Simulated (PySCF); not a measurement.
Someone meant to run HF/6-31G in PySCF on C3H10Si, triplet, at the geometry of the source list (a higher spin typed on purpose: for a closed-shell molecule this is an excited state).

PySCF was given this input:
```python
from pyscf import gto, scf

mol = gto.Mole()
mol.atom = '''
    Si    0.06090000    0.22490000    0.46560000
    C    -0.93200000    1.38420000   -0.67160000
    C     1.76960000   -0.11080000   -0.30300000
    C    -0.87690000   -1.41820000    0.67490000
    H     0.23360000    0.86220000    1.78490000
    H    -1.08030000    0.94810000   -1.65580000
    H    -1.91320000    1.59710000   -0.25810000
    H    -0.42270000    2.33340000   -0.80880000
    H     2.36230000   -0.76890000    0.32530000
    H     1.68360000   -0.58130000   -1.27870000
    H     2.33130000    0.80940000   -0.43310000
    H    -1.02380000   -1.91880000   -0.27830000
    H    -1.85700000   -1.25970000    1.11460000
    H    -0.33550000   -2.10170000    1.32220000
'''
mol.basis = '6-3g1'
mol.spin = 2
mol.verbose = 4
mol.build()

mf = scf.UHF(mol)
mf.kernel()
mf.analyze()
```

The log (banner, timings and long lists left out):

```
Traceback (most recent call last):
  File "site-packages/pyscf/gto/basis/__init__.py", line 695, in load
  File "site-packages/basis_set_exchange/api.py", line 213, in get_basis
  File "site-packages/basis_set_exchange/api.py", line 84, in _get_basis_metadata
KeyError: 'Basis set 6-3g1 does not exist'

During handling of the above exception, another exception occurred:

Traceback (most recent call last):
  File "input.py", line 23, in <module>
  File "site-packages/pyscf/gto/mole.py", line 2563, in build
  File "site-packages/pyscf/gto/mole.py", line 458, in format_basis
  File "site-packages/pyscf/gto/mole.py", line 493, in converter
  File "site-packages/pyscf/gto/mole.py", line 486, in load
  File "site-packages/pyscf/gto/basis/__init__.py", line 698, in load
pyscf.lib.exceptions.BasisNotFoundError: 6-3g1
```

Q: What went wrong, and how is it mended?

A: The basis name is misspelt as 6-3g1. The program stops before any SCF cycle: `pyscf.lib.exceptions.BasisNotFoundError: 6-3g1`. Mend: type 6-31G.
```diff
 '''
-mol.basis = '6-3g1'
+mol.basis = '6-31g'
 mol.spin = 2
```
The mended run converges to -407.94011 Eh.
